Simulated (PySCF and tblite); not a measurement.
Results of a calculation; reference values are marked as such.
System: C7H5NO, numbered as in [CH:1]#[C:2]/[CH:3]=[C:4]1[CH:5]=[C:6]/1[NH:7][CH:8]=[O:9].

Motion: rotation about the C6–N7 bond (torsion C4–C6–N7–C8 from 180° to 360°, rising). GFN2-xTB gives an electronic barrier of 9.9 kcal/mol and a reaction energy of 3.1 kcal/mol.

Question: What does PBE0/pcSseg-1 + D3(BJ), IEF-PCM tetrahydrofuran give on GFN2-xTB geometries?

Answer: A barrier of 12.4 kcal/mol, 2.4 above the tight-binding barrier (from unrounded values), a reaction energy of 2.6 kcal/mol and, with GFN2-xTB thermal terms, ΔG‡(298 K) = 11.9 kcal/mol and k = 2.2×10⁴ s⁻¹ (2 equivalent paths).

Programs: tblite and PySCF.

Run time: the run behind this (14 atoms in its input) took 90 s of wall time on one thread of Intel Xeon Platinum 8488C, with a peak memory of 0.91 GiB. The host was shared with other jobs, which can slow a run.
